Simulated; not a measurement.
The mean radii <r> (bohr) of the occupied orbitals of an atom or ion are listed with their occupations. Method: Dirac Kohn-Sham, PBE, spin-unpolarised, spherical densities, point nucleus; computed with a radial shooting solver on a logarithmic mesh with Libxc functionals.

| orbital | occ. | <r> |
|---|---|---|
| 1s1/2 | 2 | 0.01479 |
| 2s1/2 | 2 | 0.06144 |
| 2p1/2 | 2 | 0.05011 |
| 2p3/2 | 4 | 0.05967 |
| 3s1/2 | 2 | 0.1598 |
| 3p1/2 | 2 | 0.1506 |
| 3p3/2 | 4 | 0.1679 |
| 3d3/2 | 4 | 0.1453 |
| 3d5/2 | 6 | 0.1505 |
| 4s1/2 | 2 | 0.3499 |
| 4p1/2 | 2 | 0.3495 |
| 4p3/2 | 4 | 0.3849 |
| 4d3/2 | 4 | 0.3850 |
| 4d5/2 | 6 | 0.3960 |
| 4f5/2 | 6 | 0.3945 |
| 4f7/2 | 8 | 0.4002 |
| 5s1/2 | 2 | 0.7505 |
| 5p1/2 | 2 | 0.7893 |
| 5p3/2 | 4 | 0.8719 |
| 5d3/2 | 4 | 1.017 |
| 5d5/2 | 6 | 1.049 |
| 6s1/2 | 2 | 1.764 |
| 6p1/2 | 2 | 2.045 |
| 6p3/2 | 4 | 2.324 |
| 5f5/2 | 1 | 17.16 |

Name the element and its charge. Open shells, if any, fill j = l - 1/2 first.

Answer. Z = 87, francium, charge 0: Fr in [Rn] 5f1. The 1s radius gives Z: for a bare nucleus <r> = (2 gamma + 1)/(2Z) with gamma = sqrt(1 - (Z/c)^2), 0.01463 bohr for Z = 87, and screening makes it slightly larger (0.01479 here). The occupations add up to 87, and the charge is Z minus that.

Run time: the run behind this took 0.27 s on one thread (processor not recorded).
